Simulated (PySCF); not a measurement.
Family: inverted singlet-triplet and singlet-fission chromophores. All species are isolated molecules in the gas phase. Each species was relaxed from one start; no search for lower structures was made at this level. Strings in code marks are SMILES.

The T1 excitation (TDA) from two functionals at the same geometries (PBE-D3(BJ)/def2-SVP), both in PySCF: PBE-D3(BJ)/def2-SVP and B3LYP-D3(BJ)/def2-SVP. B3LYP has the VWN-RPA correlation part, as in Gaussian. Excitations are Tamm–Dancoff values on a coarser integration grid. The basis has no diffuse functions, so Rydberg states are missing or too high.

| species | B3LYP-D3(BJ)/def2-SVP (eV) |
|---|---|
| pentalene `C1=CC2=CC=CC2=C1` | 0.76 |
| azulene `c1ccc2cccc-2cc1` | 1.98 |
| calicene `C1=CC(=C2C=C2)C=C1` | 2.56 |
| sesquifulvalene `C1=CC=CC(=C2C=CC=C2)C=C1` | 1.57 |

### Question
What does PBE-D3(BJ)/def2-SVP give for each?

### Answer

- pentalene `C1=CC2=CC=CC2=C1`: 0.73
- azulene `c1ccc2cccc-2cc1`: 1.92
- calicene `C1=CC(=C2C=C2)C=C1`: 2.10
- sesquifulvalene `C1=CC=CC(=C2C=CC=C2)C=C1`: 1.45
Over these rows, drawn at random from the members with no instability flagged (it was tested for open shells, ions and some series alone), PBE minus B3LYP-D3(BJ): mean -0.17 eV, from -0.46 eV to -0.02 eV.
